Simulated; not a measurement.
All-electron atom: neutral terbium in [Xe] 4f9 6s1 6p1 (not the ground configuration). Calculated with a radial shooting solver on a logarithmic mesh with Libxc functionals: scalar-relativistic Kohn-Sham, r2SCAN, spin-polarised, spherical densities, finite nucleus; open shells are filled with parallel spins first (spin-orbit coupling, left out, can overturn this in heavy ions); meta-GGA in the generalised Kohn-Sham scheme; Fermi nuclear charge, rms radius 5.06 fm.

Unscreened Slater integrals over Kohn-Sham orbitals (hartree). They are taken over the spin-up orbitals.

integral,value
"F0(6p,6p)",0.16904
"F2(6p,6p)",0.091627
"F0(6p,6s)",0.18837
"G1(6p,6s)",0.11615
"F0(6p,4f)",0.22183
"F2(6p,4f)",0.020971
"G2(6p,4f)",0.0053351
"G4(6p,4f)",0.0046878
"F0(6p,5p)",0.21620
"F2(6p,5p)",0.039210
"G0(6p,5p)",0.0070146
"G2(6p,5p)",0.0090643
"F0(6s,6s)",0.21981
"F0(6s,4f)",0.28580
"G3(6s,4f)",0.0090038
"F0(6s,5p)",0.27588
"G1(6s,5p)",0.017686
"F0(4f,4f)",1.0765
"F2(4f,4f)",0.49841
"F4(4f,4f)",0.31029
"F6(4f,4f)",0.22258
"F0(4f,5p)",0.69195
"F2(4f,5p)",0.24070
"G2(4f,5p)",0.13254
"G4(4f,5p)",0.10030
"F0(5p,5p)",0.58071
"F2(5p,5p)",0.31157

Derived for the open shells (J is the average intra-shell exchange parameter used in DFT+U). 4f: F4/F2 = 0.623, F6/F2 = 0.447, J = (286 F2 + 195 F4 + 250 F6)/6435 = 0.04020 hartree. 6p: J = F2/5 = 0.01833 hartree.

Timing: the calculation behind this needed 0.66 s (wall time) on one thread (processor not recorded).
